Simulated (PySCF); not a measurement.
## Finite-field polarisability of P⁻ (phosphorus, charge -1)

[Ne] 3s2 3p4, high-spin 3P determinant. All numbers are calculated (PySCF 2.14, the non-relativistic Hamiltonian (point nucleus), in def2-QZVPPD (10s6p5d2f1g, 76 functions)). Frozen: [Ne]. Energy changes in a uniform field (μhartree):

| axis | F (au) | HF | MP2 | CCSD | CCSD(T) |
| --- | --- | --- | --- | --- | --- |
| x | 0.002 | -101.407 | -104.604 | -104.313 | -105.433 |
| x | 0.004 | -405.686 | -418.457 | -417.300 | -421.775 |
| y | 0.0017 | -104.541 | -108.703 | -109.230 | -111.289 |
| y | 0.0034 | -418.167 | -434.718 | -436.869 | -445.080 |

By symmetry the remaining axis equals x.

Task: Derive α along x at CCSD(T) from the two fields.

Result: With ΔE = −αF²/2 − γF⁴/24, α = −(16 ΔE(F) − ΔE(2F))/(6F²) = 52.71 bohr³.

Task: And the mean polarisability at each level?

Result: The components xx, yy, zz at CCSD(T) are 52.71, 77.02, 52.71, the third axis being equal by symmetry to one of the two computed. Means: HF 57.92, MP2 59.94, CCSD 59.97, CCSD(T) 60.82 bohr³.

The polarisability of an anion needs two sets of diffuse s and p functions; this basis lacks them, so these values show the method and not the converged property.
